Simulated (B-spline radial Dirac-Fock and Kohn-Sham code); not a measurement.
Compton profile of Ac²⁺

System: actinium as Ac²⁺, [Rn] 7s1.

Input file task.json (cfg lists n, l and occupation; rrms is the nuclear radius in fm):

```json
{"items": [{
  "Z": 89,
  "q": 2,
  "cfg": [[1, 0, 2], [2, 0, 2], [2, 1, 6], [3, 0, 2], [3, 1, 6], [3, 2, 10], [4, 0, 2], [4, 1, 6], [4, 2, 10], [4, 3, 14], [5, 0, 2], [5, 1, 6], [5, 2, 10], [6, 0, 2], [6, 1, 6], [7, 0, 1]],
  "A": 227,
  "rrms": 5.6697,
  "do": ["scatter"],
  "s": [0.0, 0.06, 0.07, 0.09, 0.11, 0.13, 0.16, 0.2, 0.24, 0.29, 0.36, 0.43, 0.53, 0.64, 0.78, 0.95, 1.15, 1.4, 1.7, 2.07, 2.51, 3.06, 3.72],
  "pz": [0, 0.1, 0.15, 0.21, 0.31, 0.46, 0.67, 0.99, 1.4, 2.1, 3.1, 4.5, 6.6, 9.7, 14.0, 21.0, 30.0, 45.0, 65.0, 96.0, 140.0],
  "hv_scatter": [2000, 8047.8, 10000, 17479.3, 20000, 50000, 100000, 1000000]
}]}
```

Run with: `python xray_run.py task.json out`

Model: the impulse approximation on Dirac-Fock densities. Program: an atomic code on a B-spline grid. pz is in atomic units of momentum; subshell profiles are per electron, for a selection of subshells; open shells are spread over both j values by their weights.

| pz | J total | J 3p1/2 | J 4p3/2 | J 6s1/2 | J 7s1/2 |
| --- | --- | --- | --- | --- | --- |
| 0 | 11.46 | 0.0358 | 0.0841 | 0.612 | 1.46 |
| 0.1 | 11.29 | 0.0358 | 0.0841 | 0.600 | 1.32 |
| 0.15 | 11.11 | 0.0358 | 0.0841 | 0.586 | 1.17 |
| 0.21 | 10.82 | 0.0358 | 0.0841 | 0.563 | 0.940 |
| 0.31 | 10.30 | 0.0358 | 0.0841 | 0.510 | 0.567 |
| 0.46 | 9.589 | 0.0358 | 0.0841 | 0.412 | 0.216 |
| 0.67 | 8.744 | 0.0358 | 0.0840 | 0.269 | 0.113 |
| 0.99 | 7.407 | 0.0358 | 0.0839 | 0.115 | 0.0873 |
| 1.4 | 6.107 | 0.0357 | 0.0833 | 0.0534 | 0.0219 |
| 2.1 | 4.984 | 0.0357 | 0.0806 | 0.0461 | 0.00870 |
| 3.1 | 3.655 | 0.0355 | 0.0716 | 0.0145 | 0.00327 |
| 4.5 | 2.606 | 0.0348 | 0.0501 | 0.00529 | 0.000857 |
| 6.6 | 1.882 | 0.0321 | 0.0197 | 0.00252 | 0.000437 |
| 9.7 | 1.088 | 0.0248 | 0.00624 | 0.000597 | 9.59e-05 |
| 14 | 0.5777 | 0.0129 | 0.00522 | 0.000322 | 5.26e-05 |
| 21 | 0.2625 | 0.00286 | 0.00111 | 5.57e-05 | 8.94e-06 |
| 30 | 0.1161 | 0.00131 | 0.000395 | 3.71e-05 | 5.96e-06 |
| 45 | 0.04027 | 0.000976 | 0.000243 | 3.92e-06 | < 1e-6 |
| 65 | 0.01447 | 0.000340 | 5.92e-05 | 1.69e-06 | < 1e-6 |
| 96 | 0.004723 | 6.63e-05 | 7.33e-06 | 1.05e-06 | < 1e-6 |
| 140 | 0.001445 | 1.12e-05 | < 1e-6 | < 1e-6 | < 1e-6 |

J(0) = 11.46. The 6p3/2 subshell gives the largest part, 16 %.

Mean momentum ⟨p⟩ by subshell (a.u.): 1s1/2 105, 2s1/2 37.2, 2p1/2 48.4, 2p3/2 39.7, 3s1/2 18.5, 3p1/2 22.1, 3p3/2 19.5, 3d3/2 23.4, 3d5/2 22.6, 4s1/2 9.85, 4p1/2 11.1, 4p3/2 10.0, 4d3/2 11.2, 4d5/2 10.9, 4f5/2 11.8, 4f7/2 11.6, 5s1/2 4.76, 5p1/2 5.11, 5p3/2 4.61, 5d3/2 4.60, 5d5/2 4.45, 6s1/2 1.99, 6p1/2 2.03, 6p3/2 1.78, 7s1/2 0.779.

Values without a named source are computed, but for edge energies of neutral atoms, which are taken from tables.
